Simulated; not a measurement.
A geometry optimisation was started from the structure below. C2H6GaN (intended: SMILES C/N=[CH]\[GaH2]), positions of C3 and Ga4 exchanged.

```xyz
10

C     -1.2490    -0.3348     0.2861
N     -0.9438     1.0224    -0.1406
C      1.6180    -0.2279    -0.2326
Ga     0.2609     1.2803    -0.4174
H     -0.8782    -0.4923     1.3115
H     -0.6949    -1.0882    -0.3386
H     -2.3228    -0.5215     0.1901
H      0.6726     2.2032    -0.7424
H      2.2171    -0.3519     1.1783
H      1.3200    -1.4893    -1.0944
```
Charge 0, spin multiplicity 1.

Method: PBE0/def2-TZVP, restricted as run.

After 23 energy evaluations the energy has fallen by 472.5 kcal/mol and it rearranges, SMILES [H][Ga]1[CH2][N]1C. Against the start: No longer counted as bonds: C1–Ga4 (2.32 → 3.20 Å). Newly counted as bonds: N2–C3 (2.85 → 1.47 Å), C3–H9 (1.54 → 1.10 Å), C3–H10 (1.56 → 1.10 Å). The end point (Cs): minimum.

Final geometry:
```xyz
10

C     -1.2426    -0.6098     0.3443
N     -0.1602     0.2226    -0.0656
C      1.2408    -0.2336    -0.0370
Ga     0.8606     1.5769    -0.6593
H     -1.1395    -0.9214     1.3945
H     -1.3018    -1.5262    -0.2619
H     -2.1906    -0.0765     0.2425
H      0.7557     3.0170    -1.1727
H      1.6720    -0.4163     0.9531
H      1.5055    -1.0327    -0.7379
```

Another start of this set ends 8.40 kcal/mol lower at this level (the intended structure, SMILES C/N=[CH]\[GaH2]; Cs). Bonds are judged by distance (1.2 times the sum of covalent radii, 1.32 for bridging hydrogen, 1.5 where pieces are held stiffly; atoms across a flat four-ring of two O, N, S or halogen bridges, and doubly bridged s-block atoms, are not joined).
